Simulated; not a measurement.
The same path of GaH5O3 (9 atoms, charge 0, multiplicity 1) was run twice with different band settings. Lost on the way: Ga1–H2, H5–O6. Made: H2–H5.

Theory: RKS B3LYP-D4/def2-SVP.

Relaxed end points:

```xyz
9
Properties=species:S:1:pos:R:3
Ga -0.238 0.421 0.498
H -1.239 1.614 0.395
O -0.832 -1.314 0.334
O 1.336 0.432 1.372
H -0.401 0.370 -2.215
O 0.224 -0.002 -1.575
H -0.400 -1.932 0.939
H 1.673 1.310 1.590
H -0.124 -0.899 -1.338
```

```xyz
9
Properties=species:S:1:pos:R:3
Ga 0.400 -0.435 0.238
H -1.695 1.698 -0.583
O -0.758 -1.718 0.667
O 1.181 0.526 1.518
H -1.177 1.433 -1.076
O 0.800 -0.140 -1.478
H -0.901 -1.797 1.619
H 1.808 1.176 1.174
H 0.342 -0.742 -2.079
```

Common settings: movable images 7; climbing image yes; spring 5.0 eV/Å²; start path through a guess of the saddle point; force threshold 0.03 eV/Å; iteration limit 60; end points relaxed.

| run | optimiser | largest step |
| --- | --- | --- |
| 1 | quadratic models (default) | default |
| 2 | fire | 0.02 Å |

Task: What does each run give, and how far can it be trusted?

Result: Run 1: converged after 16 iterations, highest image 1.354 eV above the first end. A vibrational analysis at the climbing image gives one clearly imaginary mode, 1238i cm⁻¹: a first-order saddle point.
Run 2: not converged after 60 iterations, highest image 1.373 eV above the first end. The band didn't meet its force threshold, so its energies are provisional: the largest band force was still 0.10 eV/Å, and over the last iterations the top stayed at 1.37 eV.
The orbitals stay closed-shell, which can raise the energy where a bond breaks towards radicals; this wasn't checked here.

Run times: 5 timed runs behind this (1 unconverged or failed) lasted 11 s to 10 min of wall time each (median 65 s), on 2 threads of Intel Xeon Platinum 8488C (Sapphire Rapids). Of these: B3LYP-D4/def2-SVP relaxation (2 runs, 9 atoms), 11 to 24 s each; B3LYP-D4/def2-SVP vibrational analysis, 65 s; B3LYP-D4/def2-SVP path search (9 atoms), 3.1 min. The times give a sense of scale, and aren't a controlled comparison. The hosts were shared, so the times are rough. The program was a development build.
